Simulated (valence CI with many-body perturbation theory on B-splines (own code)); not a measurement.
**Bh⁹⁴⁺: calculated level list**

Method: valence CI with perturbative core correlation (CI+MBPT): three valence electrons over a frozen Dirac-Fock core [Ne], a basis of 11 s, 11 p, 9 d, 7 f, 5 g, 2 h, 1 i functions for each j, with the one-electron correlation potential Σ1, the two-electron term Σ2, the three-electron term Σ3, Breit, model QED; selected CI, second order for the rest (own B-spline code, finite nucleus).

No measured spectrum was set against this ion. As an estimate, large intervals hold to a few tenths of a per cent, small ones and those within an open d or f shell to about a per cent.

Levels 46 to 70 of 70, with energies above the lowest level, (3s^2 3p1/2) J=1/2. "Leading %" is the weight of the configuration and term that name the level; weights of strongly mixed levels are sums over their largest components and can fall short. In the jj column 3d3/2^4 stands for four electrons in 3d with j = 3/2.

```csv
No.,Configuration,Term,J,E (Ry),Leading %,Second component,g,Leading jj
46,3s3p3d,⁴D°,7/2,423.66,50,39 % 3s3p3d ²F°,1.265,3s 3p3/2 3d5/2 (100 %)
47,3s3p3d,²D°,3/2,424.34,45,34 % 3s3p3d ²P°,1.115,3s 3p3/2 3d5/2 (99 %)
48,3s3p3d,²F°,7/2,426.17,70,17 % 3s3p3d ⁴D°,1.175,3s 3p3/2 3d5/2 (100 %)
49,3s3p3d,²P°,1/2,426.97,82,9 % 3s3p3d ⁴D°,0.749,3s 3p3/2 3d5/2 (99 %)
50,3s3p3d,²P°,3/2,428.34,71,11 % 3s3p3d ⁴P°,1.280,3s 3p3/2 3d5/2 (100 %)
51,3s3p3d,²D°,5/2,428.53,61,22 % 3s3p3d ²F°,1.105,3s 3p3/2 3d5/2 (99 %)
52,3p3d²,⁴G°,5/2,436.16,49,38 % 3p3d² ²F°,0.731,3p1/2 3d3/2^2 (100 %)
53,3p3d²,²P°,1/2,441.69,50,35 % 3p3d² ⁴D°,0.618,3p1/2 3d3/2^2 (100 %)
54,3p3d²,²D°,3/2,441.89,43,31 % 3p3d² ⁴F°,0.786,3p1/2 3d3/2^2 (100 %)
55,3p²3d,⁴D,7/2,445.38,47,26 % 3p²3d ⁴F,1.275,3p1/2 3p3/2 3d5/2 (91 %)
56,3p²3d,²G,9/2,445.74,53,27 % 3p²3d ⁴F,1.148,3p1/2 3p3/2 3d5/2 (80 %)
57,3p²3d,²P,3/2,446.67,50,18 % 3p²3d ⁴P,1.298,3p1/2 3p3/2 3d5/2 (89 %)
58,3p²3d,²D,5/2,446.84,37,13 % 3p²3d ²F,1.107,3p1/2 3p3/2 3d5/2 (79 %)
59,3s3d²,⁴F,7/2,447.61,38,27 % 3p²3d ²F,1.161,3s 3d3/2 3d5/2 (50 %)
60,3p²3d,⁴P,5/2,448.57,41,28 % 3p²3d ²F,1.253,3p1/2 3p3/2 3d5/2 (86 %)
61,3s3d²,⁴F,5/2,449.36,55,15 % 3s3d² ⁴P,1.105,3s 3d3/2 3d5/2 (91 %)
62,3p²3d,²P,1/2,449.45,36,29 % 3p²3d ²S,1.241,3p1/2 3p3/2 3d5/2 (70 %)
63,3s3d²,⁴P,3/2,450.18,82,7 % 3s3d² ²D,1.517,3s 3d3/2 3d5/2 (95 %)
64,3p²3d,²D,3/2,450.20,42,14 % 3p²3d ⁴D,0.932,3p1/2 3p3/2 3d5/2 (77 %)
65,3s3d²,⁴F,7/2,450.34,35,30 % 3s3d² ²G,1.071,3s 3d3/2 3d5/2 (65 %)
66,3s3d²,²G,9/2,451.86,60,21 % 3s3d² ⁴F,1.141,3s 3d3/2 3d5/2 (80 %)
67,3s3d²,²G,7/2,452.73,50,21 % 3s3d² ²F,1.000,3s 3d3/2 3d5/2 (76 %)
68,3s3d²,²F,5/2,452.77,39,24 % 3s3d² ⁴P,1.125,3s 3d3/2 3d5/2 (73 %)
69,3s3d²,²P,3/2,453.77,35,17 % 3s3d² ²D,1.077,3s 3d3/2 3d5/2 (70 %)
70,3s3d²,²P,1/2,454.77,45,24 % 3s3d² ⁴P,1.253,3s 3d3/2 3d5/2 (69 %)
```

Where two levels of one J and parity lie close, their mixing, g and order are uncertain.

Cost: the calculation behind this took 71 s (wall time) on one thread of AMD EPYC 9R45 (Zen 5). The host was shared with other jobs, which can slow a run.
